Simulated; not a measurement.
Reaction 2 R1 → P1, each structure at its B3LYP-D3(BJ)/def2-SVP stationary point, reached from a drawn start (curvature not checked).
P1: C12H12 (SMILES C12C3C4C1C1C4C4C5C3C2C5C14), charge 0, multiplicity 1.
R1, C6H6 (SMILES c1ccccc1) (charge 0, multiplicity 1, Z-matrix in Å and degrees):
```
C
H 1 1.0929
C 1 1.3983 2 120.00
H 3 1.0929 1 120.00 2 0.00
C 1 1.3983 2 120.00 3 180.00
H 5 1.0929 1 120.00 2 0.00
C 3 1.3983 4 120.00 1 180.00
H 7 1.0929 3 120.00 4 0.00
C 7 1.3983 8 120.00 3 180.00
H 9 1.0929 7 120.00 8 0.00
C 9 1.3983 10 120.00 7 180.00
H 11 1.0929 9 120.00 10 0.00
```

P less R. No zero-point or thermal terms.

Frozen-core correlation throughout.

Codes used: the program. No computed number here is a measurement.

Problem. What reaction energy does SCS-MP2/cc-pVQZ give?

Solution. 113.6 kcal/mol

Problem. Predict the reaction energy from HF/cc-pVDZ.

Solution. 137.4 kcal/mol

Problem. What is the computed reaction energy (SCS-MP2/cc-pVDZ)?

Solution. 108.8 kcal/mol
